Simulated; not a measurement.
Hg2+, configuration [Xe] 4f14 5d10. All-electron calculation, scalar-relativistic Kohn-Sham, PBE, spin-polarised, spherical densities, finite nucleus; Fermi nuclear charge, rms radius 5.4648 fm. Program: a radial shooting solver on a logarithmic mesh with Libxc functionals.

Local quantities along the radius. ELF = 1/(1 + alpha^2) is the electron localisation function; alpha = (tau - tau_W)/tau_unif compares the Pauli kinetic energy density with that of the uniform gas (summed over spins). tau is taken from the large components.

```
   r/bohr * ELF (the largest magnitude, 0.999, reaches the edge; | marks zero)
 0.001543 |                                                      *
 0.001796 |                                                      *
 0.002074 |                                                      *
 0.002415 |                                                      *
 0.002811 |                                                      *
 0.003247 |                                                      *
  0.00378 |                                                      *
 0.004365 |                                                      *
 0.005082 |                                                      *
 0.005916 |                                                      *
 0.006832 |                                                     *
 0.007954 |                                                     *
  0.00926 |                                                    *
  0.01069 |                                                  *
  0.01245 |                                              *
  0.01449 |                                       *
  0.01674 |                              *
  0.01949 |                      *
  0.02268 |                  *
   0.0262 |                  *
   0.0305 |                       *
  0.03551 |                              *
    0.041 |                                     *
  0.04774 |                                        *
  0.05557 |                                       *
  0.06418 |                                  *
  0.07471 |                         *
  0.08629 |                   *
   0.1005 |                    *
   0.1169 |                            *
   0.1351 |                                    *
   0.1572 |                                      *
    0.183 |                                  *
   0.2114 |                      *
   0.2461 |               *
   0.2865 |                    *
   0.3309 |                               *
   0.3852 |                                      *
   0.4484 |                                     *
   0.5178 |                               *
   0.6029 |                     *
   0.7018 |                *
   0.8105 |                     *
   0.9436 |                               *
    1.098 |                                    *
    1.269 |                                   *
    1.477 |                              *
    1.706 |                       *
    1.986 |               *
    2.312 |        *
     2.67 |   *
    3.108 | *
    3.618 *
    4.178 *
    4.864 *
    5.663 *
```

On this mesh the ELF has minima near r = 0.023, 0.086, 0.25, 0.70 bohr, which separate the shells, and maxima near 0.048 (0.74), 0.16 (0.72), 0.39 (0.71), 1.1 (0.67).

Cost: the calculation behind this took 0.39 s of wall time on one thread (processor not recorded).
